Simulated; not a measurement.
Reactions of CH2BF3, SMILES `BC(F)(F)F`.

Computed with an electronic-structure code on PBE0-D4/def2-TZVP structures; ΔE is electronic, products minus reactants. CBS: MP2 limit from def2 TZ/QZ plus the TZ coupled-cluster correction, frozen cores. This one scheme is used for every species. Double bonds are as drawn, so ΔE can hold a change between cis and trans. DFT in def2-TZVPP. def2 core potentials past Kr. For As, Ge, Se, Te outer-core shells are correlated without core-valence functions, which leaves a few kJ/mol of doubt a bond. Scalar relativity is left out up to krypton. Each species was taken in one conformer, which may not be the lowest.

```tsv
reaction	PBE-D4 (eV)	B2PLYP (eV)	CCSD(T)/CBS(def2) (eV)
`BC(F)(F)F` + `N[AsH2]` → `B[AsH]N` + trifluoromethane	-0.46	-0.39	-0.44
`BC(F)(F)F` + `B/C=C/CO` → `B/C=C/B` + `OCC(F)(F)F`	-0.33	-0.38	-0.41
`BC(F)(F)F` + H₂O → `OC(F)(F)F` + BH₃	0.16	0.09	0.15
`BC(F)(F)F` + `NB(O)Cl` → `BOB(N)Cl` + trifluoromethane	-1.41	-1.50	-1.47
`BC(F)(F)F` + `Cl[SiH2][SeH]` → `B[Se][SiH2]Cl` + trifluoromethane	-1.20	-1.16	-1.20
`BC(F)(F)F` + `FC1C=N1` → `BC1C=N1` + tetrafluoromethane	-0.67	-0.69	-0.71
`BC(F)(F)F` + `O=[CH][GeH2][SeH]` → `[BH2][GeH2][CH]=O` + `FC(F)(F)[SeH]`	1.06	1.24	1.19
`BC(F)(F)F` + `B1N[SiH2]1` → `BN1B[SiH2]1` + trifluoromethane	-1.09	-1.17	-1.14
`BC(F)(F)F` + H₂Te → `B[TeH]` + trifluoromethane	-1.08	-1.04	-1.07
`BC(F)(F)F` + `[SiH3]S` → `BS[SiH3]` + trifluoromethane	-1.23	-1.19	-1.20
```

Largest T1 diagnostic: 0.016, for `[BH2][GeH2][CH]=O`.

Wall times of runs on species here (3 to 12 atoms): PBE-D4/def2-TZVPP single point (26 runs), 0.25 to 3.1 s each; PBE0-D4/def2-TZVPP single point (26 runs), 0.2 to 6.5 s each; CCSD(T)/def2-TZVPP single point (26 runs), 0.3 s to 2.4 min each; PBE0-D4/def2-TZVP vibrational analysis (24 runs), 0.8 s to 2.4 min each. They ran on 2 to 4 threads of various AMD EPYC, Arm Neoverse and Intel Xeon processors (where recorded). Some hosts were shared, and the program was a development build.
